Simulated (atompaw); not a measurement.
**Building the PAW (atompaw) potential for In (Z = 49) (PBE, scalar-relativistic).**

indium, PAW, made with atompaw 4.2.0.5 (PBE, scalar-relativistic). Core [Kr], reference 4d10 5s2 5p1. Waves: 5s (bound): rc 2.95 bohr; 5s channel at -0.2 Ry: rc 2.95 bohr; 5p (bound): rc 2.95 bohr; 5p channel at 0.4 Ry: rc 2.95 bohr; 4d (bound): rc 2.95 bohr; 4d channel at -0.15 Ry: rc 1.00 bohr. Local part: vpsmatchnc scheme with l = 3 at 1 Ry, radius 2.55 bohr. Core correction: smooth core density matched at 1.50 bohr. Augmentation charge: sinc compensation charge, radius 2.85 bohr; PAW radius 2.95 bohr; waves and projectors: custom rrkj gramschmidtortho.

All-electron outer shells of the reference configuration (PBE, scalar-relativistic, ld1.x):

```
shell  level (eV)  outermost node (bohr)  outermost maximum (bohr)
   4s     -119.66                   0.41                      0.77
   4p      -78.13                   0.42                      0.82
   4d      -18.62                   0.40                      0.94
   5s       -8.21                   1.02                      2.16
   5p       -2.52                   1.14                      2.85
```

What the tests gave:

| Item | Value |
| --- | --- |
| Cutoffs needed | 12 Ry and 18 Ry (the cutoffs (Ry, on a coarse ladder) from which the occupation-weighted sum of valence levels, in a spherical-Bessel basis at the reference potential, stays within 10 and 1 mRy of its value at 400 Ry) |
| Ghost test | ghost states, extra bound levels that the all-electron valence spectrum of the same l lacks: s at -2773.8 eV, p at -29.7 eV, d at -14.5 eV; a true bound ghost makes a file unfit for plane-wave use (spherical-Bessel basis up to 400 Ry, 20 bohr box) |
| Lowest eigenvalue of the overlap operator | 0.01 (s channel) |
| Overlap eigenvalues printed by atompaw (projector basis) | 0.00249, 0.031, 0.0326, 4.09, 13.6, 4.46e+04 |
| Share of each valence orbital outside the PAW sphere | 5s 30 %, 5p 64 %, 4d 1 % |

Generation and tests took about 7.3 s on one core of a shared server CPU.
